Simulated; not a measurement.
`F[Si](F)(Cl)N[SiH2]Cl` and `C=C[Si](F)(F)Cl` differ in one atom or group.

PBE0-D4/def2-TZVP geometries, multiplicity 1. Each molecule was computed in one conformer, which needn't be the lowest.

```json
{"property": "HOMO–LUMO gap (ωB97M-V/def2-TZVPP) / eV", "`F[Si](F)(Cl)N[SiH2]Cl`": "12.78"}
{"property": "HOMO–LUMO gap (B3LYP/def2-TZVPP) / eV", "`F[Si](F)(Cl)N[SiH2]Cl`": "8.33"}
{"property": "LUMO energy (PBE/def2-TZVPP) / eV", "`F[Si](F)(Cl)N[SiH2]Cl`": "-0.90"}
{"property": "HOMO energy (ωB97M-V/def2-TZVPP) / eV", "`F[Si](F)(Cl)N[SiH2]Cl`": "-11.19"}
{"property": "HOMO–LUMO gap (PBE0/def2-TZVPP) / eV", "`F[Si](F)(Cl)N[SiH2]Cl`": "8.87"}
{"property": "LUMO energy (B3LYP/def2-TZVPP) / eV", "`F[Si](F)(Cl)N[SiH2]Cl`": "-0.28"}
```

(1) Give the same properties after the change, and the shifts. (Estimate.)

Results:

(1) The program gave:
```json
{"property": "HOMO–LUMO gap (ωB97M-V/def2-TZVPP) / eV", "`C=C[Si](F)(F)Cl`": "11.98", "shift": "-0.80"}
{"property": "HOMO–LUMO gap (B3LYP/def2-TZVPP) / eV", "`C=C[Si](F)(F)Cl`": "7.11", "shift": "-1.22"}
{"property": "LUMO energy (PBE/def2-TZVPP) / eV", "`C=C[Si](F)(F)Cl`": "-2.19", "shift": "-1.29"}
{"property": "HOMO energy (ωB97M-V/def2-TZVPP) / eV", "`C=C[Si](F)(F)Cl`": "-11.02", "shift": "0.17"}
{"property": "HOMO–LUMO gap (PBE0/def2-TZVPP) / eV", "`C=C[Si](F)(F)Cl`": "7.58", "shift": "-1.29"}
{"property": "LUMO energy (B3LYP/def2-TZVPP) / eV", "`C=C[Si](F)(F)Cl`": "-1.41", "shift": "-1.13"}
```

With PBE0 the HOMO rises by 0.11 eV and the LUMO falls by 1.17 eV, so the gap narrows by about 1.28 eV. PBE moves the HOMO by -0.15 eV and ωB97M-V by 0.17 eV.

B3LYP here is the variant with VWN-RPA as its local correlation; programs differ in this.

Positive LUMOs are unbound, so they and the gaps depend on the basis.

Wall-clock times of runs on species here (9 to 10 atoms): PBE0-D4/def2-TZVPP single point (2 runs), 3.1 to 3.3 s each on 3 to 4 threads, plus one NVIDIA H100 GPU for one of the runs; PBE0-D4/def2-TZVP vibrational analysis (2 runs), 2.5 to 3.3 min each on 3 to 4 threads, plus one NVIDIA H100 GPU for one of the runs. The processor wasn't recorded. Some GPUs were shared with other jobs. The program was a development build.
